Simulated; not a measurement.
Basis-set extrapolation for `COCCOC(C)=O` (PBE0-D4/def2-TZVP geometry, frozen core, the Gaussian-basis code of the program). Multiplicity 1, RHF reference.

|  | def2-TZVPP | def2-QZVPP |
| --- | --- | --- |
| HF | -419.920906 | -419.940317 |
| MP2 correlation | -1.542081 | -1.652472 |
| CCSD(T) correlation | -1.654621 | not run |

Energies in hartree. Use E(X) = E(∞) + A·exp(−7.88·√X) for Hartree–Fock and E(X) = E(∞) + B·X^(−2.97) for correlation, with X = 3 and 4, and add CCSD(T) minus MP2 of the smaller set to the MP2 limit.

Task: What is the CCSD(T) energy at the basis-set limit?

Result: HF limit: -419.940317 + (-0.019411) × 0.13774 = -419.94299. MP2 limit: -1.652472 + (-0.110391) × 0.74074 = -1.73424. Higher-order term: -1.654621 − (-1.542081) = -0.11254. Total: -421.78977 hartree, 562.5 kJ/mol below CCSD(T)/def2-TZVPP.

Wall-clock time of a run on this molecule: CCSD(T)/def2-TZVPP single point, 30 s. It ran on one NVIDIA H100 GPU, with 2 threads of AMD EPYC 7R13. Shared host and GPU; development build.
